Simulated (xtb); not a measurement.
C6H17NSi, charge +1, doublet, at a GFN2-xTB geometry (a state made from the parent by changing its charge; the spin is typed, not shown lowest); GFN0-xTB run with xtb.

The xtb input:
```
$ xtb coord --gfn 0 --chrg 1 --uhf 1 --json

# file coord
$coord
     -0.0241953919       4.1362235843      -0.3520166140  si
      0.0413643852       0.7786034839       0.1020446816  n
     -2.3627174682      -0.3796383439       0.5276022554  c
     -3.0236465347      -2.4402187271      -1.3994631756  c
     -2.6995109210      -1.3983552669       3.2391444391  c
      2.3806971541      -0.5311081509      -0.1062965465  c
      3.0109140703      -0.9583396442      -2.9418167448  c
      2.7288160757      -2.9681236411       1.3693438513  c
      2.6006941184       4.8718481954      -0.7185564158  h
     -1.1473924944       5.0334673624       2.0088318395  h
     -1.6611035810       4.4834387066      -2.5488040721  h
     -3.7498215893       1.1442982757       0.3061363503  h
     -1.8387895963      -4.1058043794      -1.2339467697  h
     -4.9670303555      -3.0154291552      -1.0648606901  h
     -2.8766260123      -1.6907232616      -3.3061881237  h
     -1.8200256174      -3.2312540578       3.4907203522  h
     -4.7118561016      -1.5975307753       3.5948128355  h
     -1.9229975687      -0.0701036047       4.5988918265  h
      3.8223874882       0.8118410263       0.5549087224  h
      1.7670315364      -2.3881614400      -3.7265141041  h
      2.7979918059       0.7836392639      -4.0074447015  h
      4.9546720380      -1.5988523931      -3.0914878349  h
      2.4318177606      -2.6458957815       3.3758299738  h
      4.6660087569      -3.6025495443       1.1070062692  h
      1.4969096811      -4.4848799440       0.7434998369  h
$end
```

Output, abridged:

```
   ID    Z sym.   atoms
    1   14 si     1
    2    7 n      2
    3    6 c      3-8
    4    1 h      9-25

           -------------------------------------------------
          |                Calculation Setup                |
           -------------------------------------------------

           -------------------------------------------------
          |                 G F N 0 - x T B                 |
           -------------------------------------------------

          ...................................................
          :                      SETUP                      :
          :.................................................:
          :  # basis functions                  72          :
          :  # atomic orbitals                  71          :
          :  # shells                           51          :
          :  # electrons                        49          :
          :  electronic temp.          300.0000000     K    :
          :  accuracy                    1.0000000          :
          :  -> integral cutoff          0.2500000E+02      :
          :  -> integral neglect         0.1000000E-07      :
          ...................................................

         :::::::::::::::::::::::::::::::::::::::::::::::::::::
         ::                     SUMMARY                     ::
         :::::::::::::::::::::::::::::::::::::::::::::::::::::
         :: total energy             -25.281972364571 Eh    ::
         :: gradient norm              0.023994463244 Eh/a0 ::
         :: HOMO-LUMO gap              4.643017286266 eV    ::
         ::.................................................::
         :: H0 energy                -26.844575313981 Eh    ::
         :: repulsion energy           0.386654633280 Eh    ::
         :: electrostat energy         1.210076875337 Eh    ::
         :: -> Gsolv                   0.000000000000 Eh    ::
         ::    -> Gsasa                0.000000000000 Eh    ::
         ::    -> Gshift               0.000000000000 Eh    ::
         :: dispersion energy         -0.009351975894 Eh    ::
         :: short-range corr.         -0.024776583313 Eh    ::
         :: add. restraining           0.000000000000 Eh    ::
         :: total charge               1.000000000000 e     ::
         :::::::::::::::::::::::::::::::::::::::::::::::::::::

           -------------------------------------------------
          |                Property Printout                |
           -------------------------------------------------

    * Orbital Energies and Occupations

         #    Occupation            Energy/Eh            Energy/eV
      -------------------------------------------------------------
         1        2.0000           -0.6968927             -18.9634
       ...           ...                  ...                  ...
        13        2.0000           -0.5368089             -14.6073
        14        2.0000           -0.5290900             -14.3973
        15        2.0000           -0.5203710             -14.1600
        16        2.0000           -0.5183177             -14.1041
        17        2.0000           -0.5104491             -13.8900
        18        2.0000           -0.5068262             -13.7914
        19        2.0000           -0.5019594             -13.6590
        20        2.0000           -0.4861768             -13.2295
        21        2.0000           -0.4796815             -13.0528
        22        2.0000           -0.4768853             -12.9767
        23        2.0000           -0.4742679             -12.9055
        24        2.0000           -0.4593983             -12.5009
        25        1.0000           -0.4106738             -11.1750 (HOMO)
        26                         -0.2400461              -6.5320 (LUMO)
        27                         -0.2233243              -6.0770
        28                         -0.2193569              -5.9690
        29                         -0.1589628              -4.3256
        30                         -0.1552874              -4.2256
        31                         -0.1487588              -4.0479
        32                         -0.1405145              -3.8236
        33                         -0.1260295              -3.4294
        34                         -0.1242298              -3.3805
        35                         -0.1092939              -2.9740
        36                         -0.1044268              -2.8416
       ...                                ...                  ...
        71                          0.9284234              25.2637
      -------------------------------------------------------------
                  HL-Gap            0.1706277 Eh            4.6430 eV
             Fermi-level            0.0000000 Eh            0.0000 eV

     #   Z          covCN         q      C6AA      α(0)
     1  14 si       3.666     0.594   134.370    21.441
     2   7 n        2.641    -0.841    43.186     9.839
     3   6 c        3.838     0.435    16.240     5.804
     4   6 c        3.754    -0.468    34.839     8.518
     5   6 c        3.753    -0.475    35.061     8.545
     6   6 c        3.817     0.433    16.271     5.811
     7   6 c        3.754    -0.466    34.756     8.507
     8   6 c        3.754    -0.477    35.131     8.553
     9   1 h        0.920    -0.035     3.736     3.023
    10   1 h        0.919    -0.023     3.484     2.919
    11   1 h        0.919    -0.029     3.613     2.973
    12   1 h        0.924     0.041     2.432     2.439
    13   1 h        0.925     0.174     1.238     1.740
    14   1 h        0.925     0.185     1.179     1.698
    15   1 h        0.925     0.196     1.121     1.656
    16   1 h        0.925     0.184     1.181     1.699
    17   1 h        0.925     0.186     1.172     1.693
    18   1 h        0.925     0.207     1.063     1.612
    19   1 h        0.923     0.056     2.242     2.341
    20   1 h        0.925     0.191     1.148     1.675
    21   1 h        0.925     0.194     1.131     1.663
    22   1 h        0.925     0.185     1.180     1.699
    23   1 h        0.925     0.193     1.134     1.665
    24   1 h        0.925     0.186     1.174     1.695
    25   1 h        0.925     0.174     1.241     1.742

 Mol. C6AA /au·bohr⁶  :       5079.984918
 Mol. C8AA /au·bohr⁸  :     138955.738426
 Mol. α(0) /au        :        110.950581

Wiberg/Mayer (AO) data.
largest (>0.10) Wiberg bond orders for each atom

 ---------------------------------------------------------------------------
     #   Z sym  total        # sym  WBO       # sym  WBO       # sym  WBO
 ---------------------------------------------------------------------------
     1  14 si   3.588 --     9 h    0.894    11 h    0.893    10 h    0.888
                             2 n    0.787
     2   7 n    3.161 --     6 c    1.061     3 c    1.044     1 si   0.787
     3   6 c    3.949 --     2 n    1.044     4 c    0.963    12 h    0.957
                             5 c    0.946
     4   6 c    3.977 --    15 h    0.980    14 h    0.978    13 h    0.974
                             3 c    0.963
     5   6 c    3.975 --    18 h    0.981    17 h    0.980    16 h    0.979
                             3 c    0.946
     6   6 c    3.949 --     2 n    1.061     8 c    1.002    19 h    0.941
                             7 c    0.911
     7   6 c    3.968 --    22 h    0.981    20 h    0.980    21 h    0.976
                             6 c    0.911
     8   6 c    3.979 --     6 c    1.002    24 h    0.978    23 h    0.977
                            25 h    0.972
     9   1 h    0.908 --     1 si   0.894
    10   1 h    0.913 --     1 si   0.888
    11   1 h    0.913 --     1 si   0.893
    12   1 h    0.977 --     3 c    0.957
    13   1 h    0.977 --     4 c    0.974
    14   1 h    0.980 --     4 c    0.978
    15   1 h    0.981 --     4 c    0.980
    16   1 h    0.975 --     5 c    0.979
    17   1 h    0.980 --     5 c    0.980
    18   1 h    0.982 --     5 c    0.981
    19   1 h    0.984 --     6 c    0.941
    20   1 h    0.977 --     7 c    0.980
    21   1 h    0.980 --     7 c    0.976
    22   1 h    0.979 --     7 c    0.981
    23   1 h    0.979 --     8 c    0.977
    24   1 h    0.980 --     8 c    0.978
    25   1 h    0.976 --     8 c    0.972
 ---------------------------------------------------------------------------

Topologies differ in total number of bonds
Writing topology from bond orders to xtbtopo.mol

 dipole moment from electron density (au)
     X       Y       Z
   0.1020   0.5099  -0.0650  total (Debye):    1.332

           -------------------------------------------------
          | TOTAL ENERGY              -25.281972364571 Eh   |
          | GRADIENT NORM               0.023994463244 Eh/α |
          | HOMO-LUMO GAP               4.643017286266 eV   |
           -------------------------------------------------

normal termination of xtb
```
